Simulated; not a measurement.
Question: Method: scalar-relativistic Kohn-Sham, exchange-only LDA, spin-unpolarised, spherical densities, finite nucleus; Fermi nuclear charge, rms radius of each element as measured or else 0.836 A^(1/3) + 0.57 fm; computed with a radial shooting solver on a logarithmic mesh with Libxc functionals. Response by self-consistent Sternheimer equations with the Hartree and adiabatic exchange-only LDA kernel, the relativistic mass of each level held fixed and spin-orbit coupling left out. For heavy and open-shell atoms this level of theory can miss by tens of per cent. Rank Ge+, As+, Sg, Si+, Mn, Bk2+, Mg, Tc, Xe3+ (NIST ground configurations) by static dipole polarisability, largest first.

Answer: Mg 77.40, Tc 75.57, Sg 72.16, Mn 65.50, Si+ 19.98, Ge+ 19.53, As+ 17.80, Bk2+ 13.08, Xe3+ 9.612 bohr^3.

Run times: 9 timed runs behind this needed 0.26 to 1.8 s of wall time each (median 0.6 s), on one thread (processor not recorded).
